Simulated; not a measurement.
## Molecular dynamics of C$_{2}$H$_{3}$BF

The input (input.yaml):

```yaml
crystal:
  periodic: [false, false, false]
  atoms:
    - { symbol: C, position_ang: [-0.384478, 0.774556, -0.877302] }
    - { symbol: B, position_ang: [0.277076, -0.172736, 0.074472] }
    - { symbol: C, position_ang: [0.804233, -1.271863, 0.702235] }
    - { symbol: F, position_ang: [1.307342, -2.075418, 1.564004] }
    - { symbol: H, position_ang: [-1.188329, 0.449405, -1.54958] }
    - { symbol: H, position_ang: [-0.52141, 0.437871, 0.839984] }
    - { symbol: H, position_ang: [-0.294414, 1.858186, -0.753804] }
magnetization:
  spin_polarized: true
  initial_magnetization: 1
basis:
  gaussian: { orbitals: def2-SVP }
hamiltonian:
  xc: b3lyp
  dispersion: d4
md:
  timestep: 0.5
  n_steps: 200
  ensemble: nve
  temperature: 100.0
  initial_velocities: maxwell_boltzmann
  seed: 12196
```

Launched with:

```bash
$ dft run input.yaml --threads 2 --pin off --max-ram 3072MiB --backend cpu --events-out ev --progress --plain --runs-dir out
```

It starts at the highest image of a converged band, a first-order saddle point between two minima.

Output, in part (step lines, the closing report, with atoms numbered from 0):

```
md step     0: t =     0.00 fs  T =   100.0 K  F+E_penalty+E_count = -5506.51787061 eV  E_kin = 0.064630 eV  conserved = -5506.45324061 eV  (62 SCF iters)
md step     1: t =     0.50 fs  T =    99.2 K  F+E_penalty+E_count = -5506.51737325 eV  E_kin = 0.064140 eV  conserved = -5506.45323323 eV  (35 SCF iters)
md step     2: t =     1.00 fs  T =    97.1 K  F+E_penalty+E_count = -5506.51594761 eV  E_kin = 0.062737 eV  conserved = -5506.45321068 eV  (35 SCF iters)
md step     3: t =     1.50 fs  T =    94.0 K  F+E_penalty+E_count = -5506.51395475 eV  E_kin = 0.060775 eV  conserved = -5506.45317998 eV  (35 SCF iters)
md step     4: t =     2.00 fs  T =    90.9 K  F+E_penalty+E_count = -5506.51188448 eV  E_kin = 0.058735 eV  conserved = -5506.45314972 eV  (36 SCF iters)
md step     5: t =     2.50 fs  T =    88.3 K  F+E_penalty+E_count = -5506.51021949 eV  E_kin = 0.057092 eV  conserved = -5506.45312743 eV  (34 SCF iters)
md step     6: t =     3.00 fs  T =    87.0 K  F+E_penalty+E_count = -5506.50931417 eV  E_kin = 0.056196 eV  conserved = -5506.45311817 eV  (35 SCF iters)
md step     7: t =     3.50 fs  T =    86.9 K  F+E_penalty+E_count = -5506.50931728 eV  E_kin = 0.056195 eV  conserved = -5506.45312271 eV  (37 SCF iters)
[... lines left out ...]
Total energy: -5507.96031398 eV, -202.4138081093 hartree
Atom 0 at    -0.202796     0.214494    -0.920891 Å, force     0.447824     0.460238    -3.140244 eV/Å
Atom 1 at     0.313640     0.189954     0.324351 Å, force     0.478936    -2.114955     3.335919 eV/Å
Atom 2 at     0.674617    -0.786759     1.427653 Å, force     1.985269    -0.784016     0.652451 eV/Å
Atom 3 at     1.107884    -2.049976     0.934022 Å, force    -0.859197     2.108572     0.917416 eV/Å
Atom 4 at     0.268373     0.732969    -1.770670 Å, force    -0.756446     0.154070    -0.006524 eV/Å
Atom 5 at     1.060414    -0.662943     2.512055 Å, force    -0.869612    -0.144850    -1.673057 eV/Å
Atom 6 at    -0.586137    -0.800466    -1.135333 Å, force    -0.426773     0.320940    -0.085961 eV/Å
Dipole moment:     0.119628     0.183113     0.176462 e Å
```

The steps, from the saved trajectory:

```tsv
time (fs)	T (K)	potential energy less start (eV)	conserved less start (meV/atom)
0.0	100	0.000	0.00
3.0	87	0.009	0.02
6.0	99	0.001	0.01
9.0	153	-0.034	0.03
12.0	318	-0.141	0.03
15.0	621	-0.337	0.01
18.0	987	-0.574	-0.01
21.0	1309	-0.782	-0.05
24.0	1404	-0.844	-0.20
27.0	858	-0.489	0.12
30.0	1116	-0.657	-0.12
33.0	1633	-0.992	-0.11
36.0	1964	-1.206	-0.14
39.0	1927	-1.182	-0.20
42.0	1756	-1.070	0.03
45.0	2066	-1.272	-0.18
48.0	2128	-1.311	-0.01
51.0	2476	-1.537	-0.27
54.0	2313	-1.431	-0.03
57.0	2317	-1.433	-0.02
60.0	2629	-1.635	-0.11
63.0	2746	-1.711	-0.13
66.0	2377	-1.472	-0.11
69.0	1930	-1.183	0.04
72.0	1974	-1.212	-0.07
75.0	2175	-1.341	-0.03
78.0	2488	-1.544	-0.03
81.0	2887	-1.803	-0.24
84.0	2565	-1.594	-0.15
87.0	1757	-1.072	-0.16
90.0	948	-0.548	0.08
93.0	1007	-0.586	-0.05
96.0	1633	-0.991	-0.03
99.0	2310	-1.430	-0.26
```

All steps were run. The conserved energy stayed within 0.33 meV per atom of its start (net change -0.18 meV per atom), so the integration is sound. The kinetic energy rose, since the run started high on the potential surface and went downhill. A run of 0.1 ps of so small a system gives no equilibrium averages.

Between its relaxed ends the band would form C3–H6 and break C1–H6. These pairs go: C3–H6 2.17 → 1.16 Å, C1–H6 1.76 → 3.76 Å. In the last frame they stand as after the step (other bonds may differ from the relaxed reactants and products). Also parted: B2–H6 1.26 → 2.46 Å. It ends as one piece, C2H3BF. Pairs count as bonded within 1.25 times the sum of covalent radii (0.12 Å more for H–H).

Last frame:

```xyz
7
Properties=species:S:1:pos:R:3
C -0.203 0.214 -0.921
B 0.314 0.190 0.324
C 0.675 -0.787 1.428
F 1.108 -2.050 0.934
H 0.268 0.733 -1.771
H 1.060 -0.663 2.512
H -0.586 -0.800 -1.135
```

Run time: 8 min on 2 threads of Intel(R) Xeon(R) Platinum 8259CL CPU @ 2.50GHz (Skylake/Cascade Lake), with other jobs on the host, peak memory 0.19 GiB.
